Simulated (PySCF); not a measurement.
# Potential energy of ThF along the bond

Set-up: PySCF, spin-free X2C with a Gaussian nucleus, basis sets Th ANO-RCC-VDZP, F ANO-RCC-VDZP. Energies in eV from Th (6d2 7s2) + F in their ground configurations at the same level. State: doublet, about 0.2 electrons in the 5f shell (Mulliken).

All columns are PBE0. A positive dipole means Th(−)F(+).

| R (Å) | E (eV) | μ (D) | Mulliken charge on Th (basis-dependent) | HOMO (eV) | LUMO (eV) | Mayer bond order | ⟨S²⟩ |
| --- | --- | --- | --- | --- | --- | --- | --- |
| 1.844 | -6.154 | -0.70 | 0.25 | -4.16 | -1.77 | 1.27 | 0.77 |
| 1.926 | -6.591 | -1.19 | 0.31 | -4.31 | -1.91 | 1.18 | 0.78 |
| 1.988 | -6.742 | -1.53 | 0.35 | -4.42 | -2.01 | 1.12 | 0.78 |
| 2.049 | -6.779 | -1.87 | 0.39 | -4.51 | -2.12 | 1.07 | 0.79 |
| 2.111 | -6.730 | -2.20 | 0.42 | -4.58 | -2.22 | 1.02 | 0.80 |
| 2.192 | -6.568 | -2.61 | 0.46 | -4.67 | -2.36 | 0.96 | 0.81 |
| 2.295 | -6.263 | -3.12 | 0.50 | -4.78 | -2.53 | 0.90 | 0.83 |
| 2.418 | -5.815 | -3.69 | 0.54 | -4.91 | -2.73 | 0.83 | 0.87 |

A fit through these points gives, at Re = 2.042 Å, μ = -1.83 D and dμ/dR = -5.40 D/Å; the reduced mass is 17.56 u.

How strong is the fundamental in the double-harmonic approximation, I = 42.26·(dμ/dR)²/μred km/mol?

I = 42.26·(-5.40)²/17.56 = 70.2 km/mol at PBE0.

These are scalar-relativistic numbers at best; spin–orbit coupling would shift them, the dissociation energy most. The state is the lowest single determinant that the PBE0 search found; with open d or f shells the true ground state can be another one.
